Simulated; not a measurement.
Z-matrix (Å, degrees):
```
Si
O 1 1.6763
O 1 1.6763 2 90.34
Si 3 1.6763 1 89.66 2 0.01
H 1 1.4791 2 113.55 4 -116.02
H 4 1.4791 3 113.55 1 -116.02
H 1 1.4792 5 110.95 2 129.32
H 4 1.4792 6 110.95 2 -129.32
```
Charge 0, spin multiplicity 1.

These are frozen-core CCSD(T)/cc-pVTZ // r2SCAN-D4/def2-TZVP in values and carry that method's errors.

```yaml
HF energy: -730.16272 Ha
MP2 correlation energy: -0.70358 Ha
```

Task: Estimate the CCSD correlation energy, the (T) correction, the total energy and the T1 diagnostic.

Result: 
| Quantity | Result |
|---|---|
| CCSD correlation energy | -0.72924 Ha |
| (T) correction | -0.02674 Ha |
| CCSD(T) total energy | -730.91869 Ha |
| T1 diagnostic | 0.012 |
